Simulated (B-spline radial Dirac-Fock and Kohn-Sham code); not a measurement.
**Dipole and non-dipole photoemission parameters of Hs 5f5/2**

System: atomic hassium, 1s2 2s2 2p6 3s2 3p6 3d10 4s2 4p6 4d10 4f14 5s2 5p6 5d10 5f14 6s2 6p6 6d6 7s2 (predicted ground configuration); threshold 54.02 eV (orbital energy of the model). Model: Dirac-Hartree-Slater photoionisation with a Latter tail; cross sections with all multipoles, angular parameters from the dipole term and its interference with E2. Program: a radial B-spline solver.

For linearly polarised light dσ/dΩ = σ/(4π) [1 + β P₂(cos θ) + (δ + γ cos²θ) sin θ cos φ], with θ from the polarisation vector and φ the angle between the beam and the projection of the electron momentum on the plane normal to the polarisation.

```csv
hν (eV),σ (kb),β,γ,δ
70.5,752,1.472,-0.004,-0.001
88.8,2100,1.114,0.005,0.004
100,4050,0.640,-0.002,0.005
105,5150,0.516,-0.004,0.006
116,7930,0.365,-0.007,0.006
126,10400,0.315,-0.009,0.005
146,11500,0.338,-0.013,0.003
149,11100,0.350,-0.014,0.003
150,11000,0.354,-0.014,0.002
188,4130,0.623,-0.037,-0.006
300,?,?,?,?
319,56.3,-0.122,-1.208,0.314
383,122,-0.801,-0.175,0.161
390,131,-0.741,-0.134,0.148
414,161,-0.547,-0.037,0.112
436,184,-0.396,0.012,0.088
800,214,0.557,0.028,0.000
804,213,0.562,0.027,0.000
1000,163,0.747,-0.012,0.000
1220,118,0.879,-0.032,0.007
1253.6,113,0.894,-0.033,0.009
2510,23.5,1.132,0.139,0.062
4000,6.30,1.146,0.471,0.115
4700,3.84,1.130,0.620,0.138
6000,1.74,1.092,0.873,0.179
6900,1.09,1.063,1.029,0.207
7710,0.742,1.037,1.158,0.232
7820,0.706,1.033,1.174,0.235
8047.8,0.638,1.026,1.208,0.242
10800,0.220,0.945,1.564,0.322
```

Question: Give the values at 300 eV.

Answer: σ = 68.7 kb, β = 1.199, γ = -1.223, δ = 0.207.

Values without a named source are computed, but for edge energies of neutral atoms, which are taken from tables.
